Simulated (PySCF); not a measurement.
Computed with PBE0-D3(BJ)/def2-TZVP (PySCF).

```python
import json, numpy as np
from pyscf import gto, dft
from fastk import lowrank_exchange
atoms = """
C      2.070930     0.290601    -0.267476
C      0.834630     0.235358     0.563410
C     -0.410724    -0.036638     0.172227
C     -1.538746    -0.047122     1.157001
C     -0.814135    -0.350095    -1.233775
H      2.815101    -0.426241     0.094877
H      2.536948     1.279514    -0.205584
H      1.888635     0.075457    -1.320120
H      0.982354     0.445808     1.621489
H     -2.030386    -1.026011     1.178917
H     -2.308723     0.680787     0.878264
H     -1.196731     0.186434     2.166261
H     -1.284836    -1.337833    -1.285042
H      0.018635    -0.337821    -1.934948
H     -1.562953     0.367801    -1.585499
"""
def scf(charge, spin, dm0=None):
    mol = gto.M(atom=atoms, basis='def2-tzvp', ecp={}, charge=charge, spin=spin, verbose=4, max_memory=1680)
    mf = dft.KS(mol, xc='pbe0').density_fit(auxbasis="def2-universal-jkfit")
    mf.disp = 'd3bj'
    mf.grids.level = 3
    mf.conv_tol = 1e-8
    mf.max_cycle = 60
    mf.kernel(dm0)
    if not mf.converged:
        mf = mf.newton().run(mf.mo_coeff, mf.mo_occ).undo_soscf()
    return mf
mf = scf(0, 0)
lowrank_exchange(mf)  # same exchange matrices as the stock routine, built faster for response steps
e, occ = np.ravel(mf.mo_energy), np.ravel(mf.mo_occ)
ev = 27.211386245988
occupied, empty = np.sort(e[occ > 0]) * ev, np.sort(e[occ == 0]) * ev
print("highest occupied levels (eV):", np.round(occupied[-6:], 3))
print("lowest empty levels (eV):", np.round(empty[:6], 3))
res = dict(converged=bool(mf.converged), energy=mf.e_tot, dispersion=float(mf.get_dispersion()) if mf.do_disp() else 0.0, nlc=bool(mf.do_nlc()), nao=mf.mol.nao, cycles=mf.cycles,
           occupied=occupied[-8:].tolist(), empty=empty[:8].tolist(), dipole=mf.dip_moment().tolist(), s2=float(mf.spin_square()[0]),
           mulliken=mf.mulliken_pop(verbose=3)[1].tolist(), meta_lowdin=mf.mulliken_meta(verbose=3)[1].tolist())
mf.grids = dft.gen_grid.Grids(mf.mol).set(level=1).build()  # coarser grid for the response steps
res["stable_to_uks"] = bool(mf.stability(internal=False, external=True, return_status=True)[3])
json.dump(res, open("result.json", "w"))
```

Output (fastk is a local helper that only speeds up exchange builds; the second block of atomic charges is the meta-Löwdin one):

```
nuclear repulsion = 175.209915376357
number of shells = 95
number of NR pGTOs = 310
number of NR cGTOs = 215
basis = def2-tzvp
ecp = {}

******** <class 'pyscf.df.df_jk.DFRKS'> ********
method = DFRKS
initial guess = minao
damping factor = 0
level_shift factor = 0
DIIS = <class 'pyscf.scf.diis.CDIIS'>
diis_start_cycle = 1
diis_space = 8
diis_damp = 0
SCF conv_tol = 1e-08
SCF conv_tol_grad = None
SCF max_cycles = 60
direct_scf = False
XC library pyscf.dft.libxc version 7.1.2
    S. Lehtola, C. Steigemann, M. J. T. Oliveira, and M. A. L. Marques,  SoftwareX 7, 1–5 (2018)
XC functionals = pbe0
    C. Adamo and V. Barone,  J. Chem. Phys. 110, 6158 (1999)
    M. Ernzerhof and G. E. Scuseria,  J. Chem. Phys. 110, 5029 (1999)
radial grids:
    Treutler-Ahlrichs [JCP 102, 346 (1995); DOI:10.1063/1.469408] (M4) radial grids

becke partition: Becke, JCP 88, 2547 (1988); DOI:10.1063/1.454033
grids dens level: 3
symmetrized grids: False
small_rho_cutoff = 0
Initial guess from minao.
tot grids = 168672
******** <class 'pyscf.df.df.DF'> ********
auxbasis = def2-universal-jkfit
Calc dispersion correction with DFTD3.
Parameters: xc=pbe0, version=d3bj, atm=False
init E= -196.657022956261
  HOMO = -0.284364890017322  LUMO = -0.0553774470536084  gap/eV = 6.23107
cycle= 1 E= -196.321619223915  delta_E= 0.335  |g|= 0.419  |ddm|= 2.64
  HOMO = -0.177092833162718  LUMO = 0.0644603047687241  gap/eV = 6.57300
cycle= 2 E= -196.315343703923  delta_E= 0.00628  |g|= 0.451  |ddm|= 0.752
  HOMO = -0.245512277118419  LUMO = 0.0278102037305094  gap/eV = 7.43748
cycle= 3 E= -196.369840711181  delta_E= -0.0545  |g|= 0.0275  |ddm|= 0.472
  HOMO = -0.240916985928155  LUMO = 0.0329405097358321  gap/eV = 7.45204
cycle= 4 E= -196.369966908076  delta_E= -0.000126  |g|= 0.0169  |ddm|= 0.0365
  HOMO = -0.242988555360625  LUMO = 0.0311682882598527  gap/eV = 7.46019
cycle= 5 E= -196.370034035269  delta_E= -6.71e-05  |g|= 0.00309  |ddm|= 0.0142
  HOMO = -0.242710087518979  LUMO = 0.0313597761598324  gap/eV = 7.45782
cycle= 6 E= -196.370036159548  delta_E= -2.12e-06  |g|= 0.000326  |ddm|= 0.00243
  HOMO = -0.242720891639852  LUMO = 0.0313599012420008  gap/eV = 7.45812
cycle= 7 E= -196.370036177926  delta_E= -1.84e-08  |g|= 0.000193  |ddm|= 0.000467
  HOMO = -0.24271773739855  LUMO = 0.0313620676194938  gap/eV = 7.45809
cycle= 8 E= -196.370036186206  delta_E= -8.28e-09  |g|= 7.09e-05  |ddm|= 0.000165
  HOMO = -0.242716544127354  LUMO = 0.0313648802919609  gap/eV = 7.45814
Extra cycle  E= -196.370036183679  delta_E= 2.53e-09  |g|= 0.000123  |ddm|= 0.000123
converged SCF energy = -196.370036183679
highest occupied levels (eV): [-10.697 -10.66  -10.284  -9.964  -9.211  -6.605]
lowest empty levels (eV): [0.853 1.317 1.975 2.372 2.966 2.98 ]
Calc dispersion correction with DFTD3.
Parameters: xc=pbe0, version=d3bj, atm=False
Dipole moment(X, Y, Z, Debye): -0.10056, -0.04690, -0.17318
 ** Mulliken atomic charges  **
charge of    0C =     -0.33081
charge of    1C =     -0.15333
charge of    2C =      0.00472
charge of    3C =     -0.34825
charge of    4C =     -0.34143
charge of    5H =      0.12543
charge of    6H =      0.12544
charge of    7H =      0.10739
charge of    8H =      0.09926
charge of    9H =      0.11943
charge of   10H =      0.11942
charge of   11H =      0.11803
charge of   12H =      0.12270
charge of   13H =      0.10934
charge of   14H =      0.12266
 ** Mulliken atomic charges  **
charge of    0C =     -0.34722
charge of    1C =     -0.14597
charge of    2C =      0.02572
charge of    3C =     -0.34650
charge of    4C =     -0.35181
charge of    5H =      0.12211
charge of    6H =      0.12211
charge of    7H =      0.11414
charge of    8H =      0.10425
charge of    9H =      0.11604
charge of   10H =      0.11604
charge of   11H =      0.11637
charge of   12H =      0.11933
charge of   13H =      0.11605
charge of   14H =      0.11933
tot grids = 50624
rhf_real2complex: lowest eigs of H = [0.2095876 0.2458492 0.2722547]
<class 'pyscf.df.df_jk.DFRKS'> wavefunction is stable in the real -> complex stability analysis
rhf_external: lowest eigs of H = [0.09561624 0.23594163 0.26151669]
<class 'pyscf.df.df_jk.DFRKS'> wavefunction is stable in the RHF/RKS -> UHF/UKS stability analysis
```

Cost: around 80 core-seconds (rough).
